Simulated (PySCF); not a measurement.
Someone meant to run MP2/STO-3G run with PySCF on C3H3N2, charge -1, singlet, geometry from GFN2-xTB (a state made from the parent by changing its charge) (in this run its highest filled SCF level lies above zero, so its values depend strongly on the basis, on diffuse functions most of all).

The PySCF input:
```python
from pyscf import gto, scf, mp

mol = gto.M(
    atom='''
C    -0.980643   -0.441694    0.339109
C    -0.786713    0.713858   -0.378469
N     0.545883    0.894317   -0.583658
C     1.079154   -0.166185    0.024033
N     0.225763   -1.013146    0.600843
H    -1.905587   -0.892199    0.679600
H    -1.517650    1.419361   -0.755838
H     2.150922   -0.331232    0.047902
''',
    basis='sto-3g',
    charge=-1,
    spin=1,
    verbose=5,
)

mf = scf.RHF(mol)
mf.kernel()

pt = mp.MP2(mf)
pt.kernel()
print('E(MP2) = %.10f' % pt.e_tot)
```

The log (banner, timings and long lists left out):

```
Traceback (most recent call last):
  File "input.py", line 3, in <module>
  File "site-packages/pyscf/gto/mole.py", line 119, in M
  File "site-packages/pyscf/gto/mole.py", line 2604, in build
  File "site-packages/pyscf/gto/mole.py", line 2392, in nelec
RuntimeError: Electron number 36 and spin 1 are not consistent
Note mol.spin = 2S = Nalpha - Nbeta, not 2S+1
```

Why isn't this the intended calculation, and what should change?

spin was given the multiplicity 2S+1, but PySCF reads 2S. The program stops before any SCF cycle: `RuntimeError: Electron number 36 and spin 1 are not consistent`. Mend: spin=0.
```diff
     charge=-1,
-    spin=1,
+    spin=0,
 )
```
The mended run converges to -221.57129 Eh.
